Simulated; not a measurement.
A set of 12 reactions (group exchange), with CCSD(T)/CBS values in kJ/mol:

```json
{"reaction": "`C[SiH2][Te][SiH3]` + `OBO` → `C[SiH2]B(O)O` + `[SiH3][TeH]`", "ΔE": "106.3"}
{"reaction": "`F[SiH2][TeH]` + SiH₄ → `[SiH3][SiH2][TeH]` + H–F", "ΔE": "121.6"}
{"reaction": "`C#CCCCl` + `C1=C[SiH2]1` → `ClCC1=C[SiH2]1` + `C#CC`", "ΔE": "-11.7"}
{"reaction": "`COB(C)N` + Br₂ → `COB(N)Br` + `CBr`", "ΔE": "-116.7"}
{"reaction": "`CB(N)O[SiH3]` + CH₄ → `CB(C)O[SiH3]` + NH₃", "ΔE": "116.2"}
{"reaction": "`C[BH][Al]([OH])[F]` + `CC#CCF` → `CBCC#CC` + `[OH][Al]([F])[F]`", "ΔE": "-310.0"}
{"reaction": "`[AlH2]/[N]=C\\[SeH]` + `C[BH][GeH3]` → `C[B]([GeH3])[SeH]` + `C=[N][AlH2]`", "ΔE": "-108.5"}
{"reaction": "`C[O][Zr]([OH])([Cl])[S]C` + `CCOCN` → `CC[O][Zr]([OH])([Cl])[O]C` + `CSCN`", "ΔE": "-60.2"}
{"reaction": "`[NH2][Y]([F])[Cl]` + CH₄ → `[CH3][Y]([NH2])[F]` + HCl", "ΔE": "266.1"}
{"reaction": "`CB(S)S` + `C#CNC` → `SBS` + `CC#CNC`", "ΔE": "30.9"}
{"reaction": "`[NH2][GeH]([OH])[SH]` + SiH₄ → `[OH][GeH]([SiH3])[SH]` + NH₃", "ΔE": "-1.6"}
{"reaction": "`COB(C)N` + `C=C(N)O` → `C/C=C(\\N)O` + `CB(N)O`", "ΔE": "-54.0"}
```

Isolated molecules relaxed with PBE0-D4/def2-TZVP; ΔE leaves out vibrations. CCSD(T)/CBS is the MP2 limit (def2-TZVPP, def2-QZVPP) plus CCSD(T) − MP2 in def2-TZVPP, frozen cores. This one scheme is used for every species. Double bonds are as drawn, so ΔE can hold a change between cis and trans. Functionals use def2-TZVPP. B3LYP here is the variant with VWN-RPA as its local correlation; programs differ in this. def2 core potentials past Kr. For Br, Ge, Se, Te, Y, Zr outer-core shells are correlated without core-valence functions, which leaves a few kJ/mol of doubt a bond. Scalar relativity is left out up to krypton. One conformer a species, not always the lowest. Close contacts that the SMILES don't draw, and that count in the energies: H···Zr 2.73 Å in `C[O][Zr]([OH])([Cl])[S]C`.

Give the mean, mean absolute and largest difference (level minus CCSD(T)/CBS, kJ/mol) for: PBE0-D4, ωB97X-V, ωB97M-V, B2PLYP, PBE, r2SCAN, PBE0, B3LYP, HF/def2-TZVPP, SCS-MP2/def2-TZVPP, CCSD(T)/def2-TZVPP, HF/def2-QZVPP, HF/CBS(def2), CCSD/CBS(def2). (Estimate.)

The program gave:
| level | mean | mean absolute | largest |
| --- | --- | --- | --- |
| PBE0-D4 | -0.2 | 6.3 | 15.2 |
| ωB97X-V | 3.0 | 5.4 | 18.8 |
| ωB97M-V | 3.0 | 4.0 | 10.8 |
| B2PLYP | 3.2 | 5.9 | 14.6 |
| PBE | 0.1 | 9.8 | 26.9 |
| r2SCAN | 2.1 | 5.1 | 12.8 |
| PBE0 | 0.5 | 6.6 | 18.9 |
| B3LYP | 4.8 | 10.0 | 21.9 |
| HF/def2-TZVPP | 9.6 | 12.9 | 33.7 |
| SCS-MP2/def2-TZVPP | 1.5 | 4.9 | 13.8 |
| CCSD(T)/def2-TZVPP | 0.1 | 3.1 | -7.2 |
| HF/def2-QZVPP | 9.9 | 12.7 | 36.3 |
| HF/CBS(def2) | 10.0 | 12.7 | 36.7 |
| CCSD/CBS(def2) | 0.7 | 1.4 | 4.1 |

The largest T1 diagnostic in the set is 0.016, for `C[O][Zr]([OH])([Cl])[S]C` (customary mark 0.02).

CCSD(T)/CBS is a level of theory with its own doubt, and the functionals carry their triple-zeta basis error, so these figures describe this set and don't rank the functionals.

Wall times of runs on species here (2 to 17 atoms): PBE0-D4/def2-TZVPP single point (44 runs), 0.15 to 12 s each on 2 to 4 threads, plus one NVIDIA H100 GPU for 2 of the runs; B97M-V/def2-TZVPP single point (32 runs), 0.45 to 18 s each on 2 to 4 threads, plus one NVIDIA H100 GPU for 2 of the runs; wB97M-V/def2-TZVPP single point (44 runs), 0.55 to 28 s each on 2 to 4 threads, plus one NVIDIA H100 GPU for 2 of the runs; MP2/def2-QZVPP single point (34 runs), 3.5 to 76 s each on 2 to 4 threads, plus one NVIDIA H100 GPU for 4 of the runs; PBE0-D4/def2-TZVP relaxation (44 runs), 0.65 s to 5 min each on 2 to 4 threads, plus one NVIDIA H100 GPU for 4 of the runs; PBE0-D4/def2-TZVP vibrational analysis (31 runs), 1.2 s to 5.7 min each on 2 to 4 threads, plus one NVIDIA H100 GPU for one of the runs. They ran on various AMD EPYC, Arm Neoverse and Intel Xeon processors (where recorded). Some hosts and some GPUs were shared with other jobs. The program was a development build.
